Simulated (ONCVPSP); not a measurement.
# Building the ONCV potential for Ni (PBE, scalar-relativistic).

nickel, optimised norm-conserving Vanderbilt (ONCV), made with ONCVPSP 4.0.1 (PBE, scalar-relativistic). Core [Ne], reference 3s2 3p6 3d8 4s1.75 4p0.25. Waves: 3s+4s: rc 0.95 bohr, ncon 4, nbas 7, qcut 13.6 1/bohr, 2 projectors; 3p+4p: rc 1.10 bohr, ncon 3, nbas 6, qcut 14.5 1/bohr, 2 projectors; 3d: rc 1.20 bohr, ncon 5, nbas 10, qcut 10.9 1/bohr, local. Local part: the d channel. Core correction: Teter function, fcfact 1.75, rcfact 1.15.

All-electron outer shells of the reference configuration (PBE, scalar-relativistic, ld1.x):

```json
{"shell": "2s", "level (eV)": "-982.35", "outermost node (bohr)": "0.07", "outermost maximum (bohr)": "0.21"}
{"shell": "2p", "level (eV)": "-845.20", "outermost node (bohr)": "–", "outermost maximum (bohr)": "0.16"}
{"shell": "3s", "level (eV)": "-111.60", "outermost node (bohr)": "0.30", "outermost maximum (bohr)": "0.64"}
{"shell": "3p", "level (eV)": "-71.93", "outermost node (bohr)": "0.27", "outermost maximum (bohr)": "0.65"}
{"shell": "3d", "level (eV)": "-9.40", "outermost node (bohr)": "–", "outermost maximum (bohr)": "0.63"}
{"shell": "4s", "level (eV)": "-5.99", "outermost node (bohr)": "0.92", "outermost maximum (bohr)": "2.21"}
{"shell": "4p", "level (eV)": "-1.49", "outermost node (bohr)": "1.00", "outermost maximum (bohr)": "3.14"}
```

(1) Is a potential produced?

Answers

(1) No. ONCVPSP 4.0.1 stopped with "test_data: rc < rc(lloc) for l = 0. Not allowed.": the input breaks a rule of the program: no channel may have a smaller radius than the local channel.

Cost: the ONCVPSP run behind this lasted 0.02 s of wall time on one thread (processor not recorded).
